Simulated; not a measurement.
Reactions of CH7BO2Si, SMILES `B[SiH](O)OC`.

Isolated molecules relaxed with PBE0-D4/def2-TZVP; ΔE leaves out vibrations. CCSD(T)/CBS adds triple-zeta CCSD(T) − MP2 to the extrapolated MP2 energy (def2 sets, frozen cores). This one scheme is used for every species. For Ge outer-core shells are correlated without core-valence functions, which leaves a few kJ/mol of doubt a bond. Scalar relativity is left out up to krypton. Each species was taken in one conformer, which may not be the lowest. Close contacts that the SMILES don't draw, and that count in the energies: S···B 2.17 Å in `BC=S`.

Problem. Order these by ΔE at CCSD(T)/CBS, lowest first. (Best estimate.)
A. `B[SiH](O)OC` + `[SiH3]OCS` → `BCO[SiH3]` + `CO[SiH](O)S`
B. `B[SiH](O)OC` + `C[S][Ge][F]` → `B[SiH](F)OC` + `C[S][Ge][OH]`
C. `B[SiH](O)OC` + `[SiH3][SiH2][GeH3]` → `CO[SiH](O)[SiH3]` + `B[SiH2][GeH3]`
D. `B[SiH](O)OC` + BH₃ → `B[SiH](B)O` + CH₃OH
E. `B[SiH](O)OC` + `O[SiH2]OC=S` → `CO[SiH](O)O[SiH2]O` + `BC=S`
F. `B[SiH](O)OC` → BH₃ + `CO[Si]O`
G. `B[SiH](O)OC` + H₂ → `B[SiH2]OC` + H₂O
H. `B[SiH](O)OC` + H–F → `B[SiH](F)OC` + H₂O

Solution. E (-235.0 kJ/mol), A (-143.7 kJ/mol), H (-43.8 kJ/mol), B (-18.0 kJ/mol), C (+0.5 kJ/mol), G (+85.3 kJ/mol), F (+106.1 kJ/mol), D (+125.4 kJ/mol).

Largest T1 diagnostic: 0.021, for `BC=S`.

Wall times of runs on species here: PBE0-D4/def2-TZVP vibrational analysis (17 runs), 0.15 s to 4.1 min each. They ran on 2 to 4 threads of various Arm Neoverse and Intel Xeon processors (where recorded). Some shared hosts; development build.
